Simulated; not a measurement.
The gradient vanishes at this geometry of H6S2Si2 (drawn as S[SiH2][SiH2]S).

```xyz
10

S      2.4461     1.0892    -0.0011
Si     0.7661     0.1205     0.9550
Si    -1.1389     0.0273    -0.4482
S     -1.7765    -1.9960    -0.8530
H      1.7941     2.2241    -0.3100
H      0.4231     0.7808     2.2406
H      1.2684    -1.2429     1.2429
H     -0.8714     0.7755    -1.7023
H     -2.3149     0.6341     0.2214
H     -0.5960    -2.4124    -1.3452
```
Charge 0, spin multiplicity 1.

Q: Is this stationary point a minimum or a saddle point for B3LYP (VWN5)/def2-TZVP, restricted? Give the evidence from the Hessian.

A: First-order saddle, 43i cm⁻¹. Harmonic wavenumbers (cm⁻¹): 43i, 106, 119, 180, 196, 371 (the lowest ones). The lowest imaginary mode moves mainly H7, H6, H8, H5, H9. Stepping along it and relaxing lowers the energy by 5.39 kJ/mol: the bonds are kept (that point against this one: another conformation, S–Si–Si–S torsions 180° against 119°), and the point group is then Ci (minimum).
